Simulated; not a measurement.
Reactions of `OB(O)S`.

Isolated molecules relaxed with PBE0-D4/def2-TZVP; ΔE leaves out vibrations. CCSD(T)/CBS adds triple-zeta CCSD(T) − MP2 to the extrapolated MP2 energy (def2 sets, frozen cores). This one scheme is used for every species, atoms too. No spin–orbit coupling; open shells (•) take unrestricted orbitals. Elements past krypton have def2 core potentials. For Ge, Te outer-core shells are correlated without core-valence functions, so the limit isn't a true one: a few kJ/mol of doubt a bond, and 10 to 20 or more in all where bonds break to atoms. Scalar relativity is left out up to krypton. One conformer a species, not always the lowest. Close contacts that the SMILES don't draw, and that count in the energies: Cl···B 2.28 Å in `B[SiH2][SiH2]Cl`.

**Question.** Order these by ΔE at CCSD(T)/CBS, lowest first. (An estimate is asked.)
A. `OB(O)S` → `O[B]S`• + `[OH]`•
B. `OB(O)S` + `CC[Te]C` → `CC[Te]B(O)O` + CH₃SH
C. `OB(O)S` + `[OH][GeH2][SiH2][SiH3]` → `OB(S)[SiH2][SiH3]` + `[OH][GeH2][OH]`
D. `OB(O)S` + H• → `OB(O)[S]`• + H₂
E. `OB(O)S` + `COCO` → `COB(O)S` + `OCO`
F. `OB(O)S` + `CC(O)(S)S` → `CB(O)S` + `OC(O)(S)S`
G. `OB(O)S` + `B[SiH2][SiH2]Cl` → `OB(S)[SiH2]Cl` + `B[SiH2]O`

**Answer.** D (-15.3 kcal/mol), E (+0.6 kcal/mol), B (+8.5 kcal/mol), G (+13.2 kcal/mol), C (+25.1 kcal/mol), F (+33.2 kcal/mol), A (+149.0 kcal/mol).

Largest T1 diagnostic: 0.016, for `O[B]S`•.

Wall times of runs on species here (2 to 13 atoms): PBE0-D4/def2-TZVP relaxation (20 runs), 0.15 s to 1.9 min each on 2 to 4 threads, plus one NVIDIA H100 GPU for 2 of the runs; PBE0-D4/def2-TZVP vibrational analysis (12 runs), 0.15 s to 3.5 min each on 2 to 4 threads. They ran on various AMD EPYC, Arm Neoverse and Intel Xeon processors (where recorded). Some hosts and some GPUs were shared, and the program was a development build.
